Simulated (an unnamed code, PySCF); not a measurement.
Spin gap between two states, R1 and P1; the higher of the two is an excited state, each structure at its B3LYP-D3(BJ)/def2-SVP stationary point, reached from a drawn start (curvature not checked).
R1, C14H10 (SMILES c1ccc2cc3ccccc3cc2c1) (charge 0, multiplicity 1):
```xyz
24

C      3.708     0.289    -0.321
C      3.592    -0.931     0.410
C      2.357    -1.421     0.752
C      1.161    -0.725     0.386
C     -0.114    -1.201     0.720
C     -1.279    -0.511     0.356
C     -2.586    -0.987     0.692
C     -3.708    -0.289     0.321
C     -3.592     0.931    -0.410
C     -2.357     1.421    -0.752
C     -1.161     0.725    -0.386
C      0.114     1.201    -0.720
C      1.279     0.511    -0.356
C      2.586     0.987    -0.692
H      4.699     0.665    -0.585
H      4.496    -1.473     0.697
H      2.266    -2.355     1.312
H     -0.203    -2.136     1.281
H     -2.673    -1.921     1.252
H     -4.699    -0.665     0.585
H     -4.496     1.473    -0.697
H     -2.266     2.355    -1.312
H      0.203     2.136    -1.281
H      2.673     1.921    -1.252
```
P1, C14H10 (SMILES c1ccc2cc3ccccc3cc2c1) (charge 0, multiplicity 3, Z-matrix in Å and degrees):
```
C
H 1 1.0929
C 1 1.4305 2 118.70
C 3 1.4009 1 122.44 2 0.00
H 4 1.0931 3 118.99 1 0.00
C 4 1.4143 5 119.78 3 -180.00
C 6 1.3853 4 119.90 5 180.00
H 6 1.0922 7 120.44 4 -180.00
H 7 1.0922 6 120.44 8 0.00
C 7 1.4143 9 119.66 6 180.00
H 10 1.0931 7 119.78 9 0.00
C 10 1.4009 11 118.99 7 -180.00
C 1 1.4305 2 118.70 3 180.00
C 13 1.4009 1 122.44 2 0.00
H 14 1.0931 13 118.99 1 0.00
C 14 1.4143 15 119.78 13 -180.00
C 16 1.3853 14 119.90 15 180.00
H 17 1.0922 16 120.44 14 180.00
H 16 1.0922 17 120.44 18 0.00
C 17 1.4143 18 119.66 16 180.00
H 20 1.0931 17 119.78 18 0.00
C 20 1.4009 21 118.99 17 -180.00
C 22 1.4305 20 122.44 21 0.00
H 23 1.0929 22 118.70 20 0.00
```

| level | spin gap (kJ/mol) | cost |
|---|---|---|
| HF/cc-pVDZ | 118.1 | - |
| HF/cc-pVTZ | 118.4 | - |
| HF/cc-pVQZ | 118.3 | - |
| SVWN5/def2-TZVPP | 181.8 | ×0.7 |
| PBE/def2-TZVPP | 168.2 | ×1 |
| PBE-D3(BJ)/def2-TZVPP | 168.4 | ×1 |
| PBE-D4/def2-TZVPP | 168.6 | ×1 |
| BLYP/def2-TZVPP | 168.6 | ×1 |
| BLYP-D3(BJ)/def2-TZVPP | 169.2 | ×1 |
| BLYP-D4/def2-TZVPP | 169.5 | ×1 |
| r2SCAN/def2-TZVPP | 158.3 | ×0.5 |
| r2SCAN-D3(BJ)/def2-TZVPP | 158.4 | ×0.5 |
| r2SCAN-D4/def2-TZVPP | 158.4 | ×0.5 |
| B3LYP/def2-TZVPP | 174.9 | ×0.6 |
| B3LYP-D3(BJ)/def2-TZVPP | 175.4 | ×0.6 |
| B3LYP-D4/def2-TZVPP | 175.6 | ×0.6 |
| PBE0/def2-TZVPP | 172.3 | ×0.6 |
| PBE0-D3(BJ)/def2-TZVPP | 172.5 | ×0.6 |
| PBE0-D4/def2-TZVPP | 172.6 | ×0.6 |
| M06-2X/def2-TZVPP | 199.0 | - |
| wB97X-V/def2-TZVPP | 187.0 | ×1 |
| wB97M-V/def2-TZVPP | 193.4 | ×1 |
| MP2/cc-pVDZ | 383.1 | ×0.4 |
| MP2/cc-pVTZ | 394.8 | ×2 |
| MP2/cc-pVQZ | 397.7 | ×6 |
| MP2/CBS(cc-pVTZ, cc-pVQZ) | 399.8 | ×7 |
| SCS-MP2/cc-pVDZ | 367.4 | - |
| SCS-MP2/cc-pVTZ | 381.2 | - |
| SCS-MP2/cc-pVQZ | 385.1 | - |

P less R. No zero-point or thermal terms; singlets are restricted closed shells; open shells are unrestricted.

Frozen-core correlation throughout. CBS: X⁻³ extrapolation of the correlation energy, Hartree–Fock from the larger set.

Doubts at one or more of the structures used: a spin-contaminated determinant (HF/cc-pVDZ, HF/cc-pVTZ, HF/cc-pVQZ, MP2/cc-pVDZ, MP2/cc-pVTZ, MP2/cc-pVQZ, MP2/CBS(cc-pVTZ, cc-pVQZ), SCS-MP2/cc-pVDZ, SCS-MP2/cc-pVTZ, SCS-MP2/cc-pVQZ).

The values were computed with the unnamed code; PySCF for M06-2X and the D3/D4 terms. Each number belongs to the level named beside it.

Costs are rough ratios of core time to PBE/def2-TZVPP (about 5 min over the structures, on one shared machine); a dash marks a level with no comparable run of its own.
